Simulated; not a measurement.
Reactions of C8H18, SMILES `CCC(CC)C(C)C`.

Calculated with an electronic-structure code (gas phase, PBE0-D4/def2-TZVP geometries, no zero-point term in ΔE). CBS: MP2 limit from def2 TZ/QZ plus the TZ coupled-cluster correction, frozen cores. This one scheme is used for every species. Functionals use def2-TZVPP. B3LYP here is the variant with VWN-RPA as its local correlation; programs differ in this. For Ge outer-core shells are correlated without core-valence functions, which leaves a few kJ/mol of doubt a bond. Scalar relativity is left out up to krypton. One conformer a species, not always the lowest.

```json
{"reaction": "`CCC(CC)C(C)C` + `BN[SiH2]O` → `BN[SiH2]OC` + `CCC(C)C(C)C`", "PBE-D4 (kJ/mol)": "51", "HF/CBS(def2) (kJ/mol)": "34", "PBE0-D4 (kJ/mol)": "53", "B3LYP-D4 (kJ/mol)": "46", "CCSD(T)/CBS(def2) (kJ/mol)": "58"}
{"reaction": "`CCC(CC)C(C)C` + `C=O` → acetaldehyde + `CCC(C)C(C)C`", "PBE-D4 (kJ/mol)": "-46", "HF/CBS(def2) (kJ/mol)": "-52", "PBE0-D4 (kJ/mol)": "-45", "B3LYP-D4 (kJ/mol)": "-44", "CCSD(T)/CBS(def2) (kJ/mol)": "-38"}
{"reaction": "`CCC(CC)C(C)C` + `[OH][Ge][F]` → `CC(C)[O][Ge][F]` + `CCCCC`", "PBE-D4 (kJ/mol)": "21", "HF/CBS(def2) (kJ/mol)": "0", "PBE0-D4 (kJ/mol)": "25", "B3LYP-D4 (kJ/mol)": "15", "CCSD(T)/CBS(def2) (kJ/mol)": "31"}
{"reaction": "`CCC(CC)C(C)C` + `OC1N[SiH2]1` → `CN1[SiH2]C1O` + `CCC(C)C(C)C`", "PBE-D4 (kJ/mol)": "5", "HF/CBS(def2) (kJ/mol)": "5", "PBE0-D4 (kJ/mol)": "9", "B3LYP-D4 (kJ/mol)": "6", "CCSD(T)/CBS(def2) (kJ/mol)": "16"}
{"reaction": "`CCC(CC)C(C)C` + `NB(O)O` → `COB(N)O` + `CCC(CC)CC`", "PBE-D4 (kJ/mol)": "45", "HF/CBS(def2) (kJ/mol)": "28", "PBE0-D4 (kJ/mol)": "48", "B3LYP-D4 (kJ/mol)": "42", "CCSD(T)/CBS(def2) (kJ/mol)": "54"}
{"reaction": "`CCC(CC)C(C)C` + `CSS` → `CCSSC` + `CCCC(C)C`", "PBE-D4 (kJ/mol)": "-22", "HF/CBS(def2) (kJ/mol)": "-24", "PBE0-D4 (kJ/mol)": "-18", "B3LYP-D4 (kJ/mol)": "-20", "CCSD(T)/CBS(def2) (kJ/mol)": "-13"}
{"reaction": "`CCC(CC)C(C)C` + `CCCCCS` → `CCCCCCCS` + `CCCC(C)C`", "PBE-D4 (kJ/mol)": "-3", "HF/CBS(def2) (kJ/mol)": "-19", "PBE0-D4 (kJ/mol)": "-3", "B3LYP-D4 (kJ/mol)": "-4", "CCSD(T)/CBS(def2) (kJ/mol)": "-1"}
{"reaction": "`CCC(CC)C(C)C` + `[NH2][Al]([Cl])[Cl]` → `C[NH][Al]([Cl])[Cl]` + `CCC(C)C(C)C`", "PBE-D4 (kJ/mol)": "33", "HF/CBS(def2) (kJ/mol)": "27", "PBE0-D4 (kJ/mol)": "35", "B3LYP-D4 (kJ/mol)": "32", "CCSD(T)/CBS(def2) (kJ/mol)": "40"}
{"reaction": "`CCC(CC)C(C)C` + `OBO` → `CCOBO` + `CCCC(C)C`", "PBE-D4 (kJ/mol)": "30", "HF/CBS(def2) (kJ/mol)": "4", "PBE0-D4 (kJ/mol)": "32", "B3LYP-D4 (kJ/mol)": "25", "CCSD(T)/CBS(def2) (kJ/mol)": "38"}
{"reaction": "`CCC(CC)C(C)C` + `C[CH2][AlH2]` → `CC[CH](C)[AlH2]` + `CCCC(C)C`", "PBE-D4 (kJ/mol)": "-2", "HF/CBS(def2) (kJ/mol)": "-7", "PBE0-D4 (kJ/mol)": "-1", "B3LYP-D4 (kJ/mol)": "0", "CCSD(T)/CBS(def2) (kJ/mol)": "4"}
```

Largest T1 diagnostic: 0.015, for `C=O`.

Wall times of runs on species here (4 to 26 atoms): PBE0-D4/def2-TZVPP single point (25 runs), 0.35 to 12 s each on 2 to 6 threads, plus one NVIDIA H100 GPU for 8 of the runs; PBE-D4/def2-TZVPP single point (25 runs), 0.4 to 8.5 s each on 2 to 6 threads, plus one NVIDIA H100 GPU for 8 of the runs; B3LYP-D4/def2-TZVPP single point (25 runs), 0.5 to 19 s each on 2 to 6 threads, plus one NVIDIA H100 GPU for 8 of the runs; PBE0-D4/def2-TZVP relaxation (25 runs), 4.1 to 57 s each on 2 to 6 threads, plus one NVIDIA H100 GPU for 8 of the runs; CCSD(T)/def2-TZVPP single point (25 runs), 1 s to 11 min each on 2 to 6 threads, plus one NVIDIA H100 GPU for 9 of the runs; PBE0-D4/def2-TZVP vibrational analysis (12 runs), 4 s to 2.7 min each on 2 to 4 threads. They ran on various AMD EPYC, Arm Neoverse and Intel Xeon processors (where recorded). Some hosts and some GPUs were shared, and the program was a development build.
